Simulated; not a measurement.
Reaction (hydrogenolysis of the Al–I bond): `[I][Al]1[CH2][AlH]1` + H₂ → `[CH2]1[AlH][AlH]1` + HI

Computed with an electronic-structure code on PBE0-D4/def2-TZVP structures; ΔE is electronic, products minus reactants. CCSD(T)/CBS adds triple-zeta CCSD(T) − MP2 to the extrapolated MP2 energy (def2 sets, frozen cores). This one scheme is used for every species. Functionals use def2-TZVPP. def2 core potentials past Kr. For I outer-core shells are correlated without core-valence functions, which leaves a few kJ/mol of doubt a bond.

`[I][Al]1[CH2][AlH]1`:

Z-matrix (Å, degrees):
```
C
Al 1 1.960
Al 1 1.957 2 76.8
H 1 1.090 2 139.1 3 145.7
H 1 1.123 2 88.4 3 -97.6
I 2 2.485 1 133.9 3 -170.5
H 3 1.590 1 138.0 2 159.2
```

H₂:

```xyz
2

H    -0.238   -0.181   -0.222
H     0.238    0.181    0.222
```

`[CH2]1[AlH][AlH]1`:

```xyz
7

C     0.418   -0.574    0.351
Al    0.487    1.340   -0.058
Al   -1.205   -0.291   -0.708
H     1.131   -1.381    0.521
H    -0.136   -0.380    1.312
H     1.577    2.499    0.032
H    -2.273   -1.213   -1.449
```

HI:

```xyz
2

I    -0.464   -0.187   -0.631
H     0.464    0.187    0.631
```

CCSD(T)/CBS gives +36.9 kcal/mol.

Task: Another level gave +37.0 kcal/mol. Which?
A. BLYP/def2-TZVPP
B. revPBE/def2-TZVPP
C. r2SCAN-D4/def2-TZVPP
D. PBE-D4/def2-TZVPP

Result: C. r2SCAN-D4 37.0, revPBE 34.8, BLYP 33.3, PBE-D4 35.9 kcal/mol.

Largest T1 diagnostic among the species: 0.014.

Leaving LDA and LC-ωPBE aside and taking each functional with its dispersion term where it has one, the values, not all of them listed here, spread over 5.8 kcal/mol, from B97M-V to r2SCAN-D4. LDA lies −0.8 kcal/mol from PBE without D4. In def2-TZVPP, CCSD(T) changes the Hartree–Fock value by +3.0 kcal/mol (the triples alone add +1.3 kcal/mol) and MP2 changes it by +6.8 kcal/mol. At CCSD(T), def2-SVP lies −3.8 kcal/mol from the extrapolated value and def2-TZVPP −1.7 kcal/mol.

CCSD(T)/CBS has its own doubt, a few kJ/mol and more with outer-core shells, so smaller differences from it don't rank the levels.

Wall times of runs on species here (2 to 7 atoms): CCSD(T)/def2-SVP single point (4 runs), 0.1 to 4.8 s each; PBE0-D4/def2-TZVPP single point (4 runs), 0.05 to 4.4 s each; r2SCAN-D4/def2-TZVPP single point (4 runs), 0.2 to 7.5 s each; B97M-V/def2-TZVPP single point (4 runs), 0.15 to 15 s each; CCSD(T)/def2-TZVPP single point (4 runs), 0.1 s to 2 min each; PBE0-D4/def2-TZVP vibrational analysis (4 runs), 0.15 s to 2.8 min each. They ran on 2 threads of Arm Neoverse V1 (where recorded). Some hosts were shared, and the program was a development build.
